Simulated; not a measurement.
Results of a calculation; reference values are marked as such.
All-electron atom: Al2+ in [Ne] 3s1. Level of theory: scalar-relativistic Kohn-Sham, LDA (Slater exchange, VWN5 correlation), spin-polarised, spherical densities, point nucleus; open shells are filled with parallel spins first (a radial shooting solver on a logarithmic mesh with Libxc functionals).

Local quantities along the radius. ELF = 1/(1 + alpha^2) is the electron localisation function; alpha = (tau - tau_W)/tau_unif compares the Pauli kinetic energy density with that of the uniform gas (summed over spins); s = |grad rho|/(2 (3 pi^2)^(1/3) rho^(4/3)) is the reduced gradient; 4 pi r^2 rho is in e/bohr. tau is taken from the large components.

r (bohr),ELF,alpha,s,4 pi r^2 rho
0.007914,1.000,0.009051,0.4169,0.9121
0.008923,1.000,0.009358,0.4187,1.128
0.01006,1.000,0.009723,0.4210,1.391
0.01134,1.000,0.01016,0.4241,1.709
0.01279,1.000,0.01068,0.4280,2.090
0.01442,1.000,0.01130,0.4327,2.544
0.01626,1.000,0.01205,0.4384,3.081
0.01833,1.000,0.01296,0.4451,3.708
0.02067,1.000,0.01408,0.4530,4.432
0.0233,1.000,0.01546,0.4622,5.258
0.02628,1.000,0.01719,0.4730,6.184
0.02963,1.000,0.01937,0.4856,7.203
0.0334,1.000,0.02218,0.5002,8.299
0.03766,0.999,0.02585,0.5172,9.447
0.04246,0.999,0.03073,0.5370,10.61
0.04788,0.999,0.03734,0.5601,11.73
0.05398,0.998,0.04652,0.5870,12.75
0.06086,0.996,0.05958,0.6183,13.61
0.06862,0.994,0.07863,0.6546,14.21
0.07737,0.989,0.1072,0.6963,14.51
0.08724,0.978,0.1514,0.7436,14.46
0.09836,0.953,0.2211,0.7955,14.04
0.1109,0.900,0.3334,0.8490,13.27
0.125,0.791,0.5140,0.8972,12.26
0.141,0.613,0.7949,0.9266,11.11
0.159,0.413,1.192,0.9162,10.01
0.1778,0.277,1.615,0.8503,9.184
0.2005,0.208,1.954,0.7147,8.661
0.226,0.205,1.967,0.5445,8.610
0.2548,0.267,1.657,0.3987,9.041
0.2873,0.394,1.239,0.3170,9.859
0.324,0.557,0.8915,0.2991,10.87
0.3653,0.697,0.6599,0.3251,11.83
0.4118,0.787,0.5204,0.3766,12.47
0.4643,0.837,0.4413,0.4438,12.58
0.5236,0.861,0.4017,0.5237,12.07
0.5903,0.867,0.3910,0.6183,10.94
0.6656,0.858,0.4076,0.7323,9.336
0.7504,0.826,0.4589,0.8728,7.475
0.8461,0.756,0.5687,1.047,5.602
0.954,0.613,0.7943,1.256,3.935
1.076,0.390,1.251,1.479,2.618
1.213,0.195,2.031,1.643,1.699
1.367,0.120,2.704,1.615,1.140
1.542,0.156,2.329,1.366,0.8455
1.738,0.371,1.302,1.120,0.7036
1.96,0.751,0.5756,1.085,0.6184
2.21,0.947,0.2362,1.262,0.5308
2.491,0.991,0.09670,1.608,0.4213
2.809,0.998,0.04048,2.130,0.2997
3.167,1.000,0.01741,2.906,0.1873
3.571,1.000,0.007659,4.096,0.1013
4.026,1.000,0.003425,6.011,0.04670
4.54,1.000,0.001542,9.257,0.01805
5.119,1.000,0.0006918,15.08,0.005751
5.771,1.000,0.0003053,26.19,0.001481
6.507,1.000,0.0001309,48.97,0.0003014

On this mesh the ELF has minima near r = 0.23, 1.4 bohr, which separate the shells, and maxima near 0.59 (0.87).

The run behind this needed 3.6 s of wall time on one thread (processor not recorded).
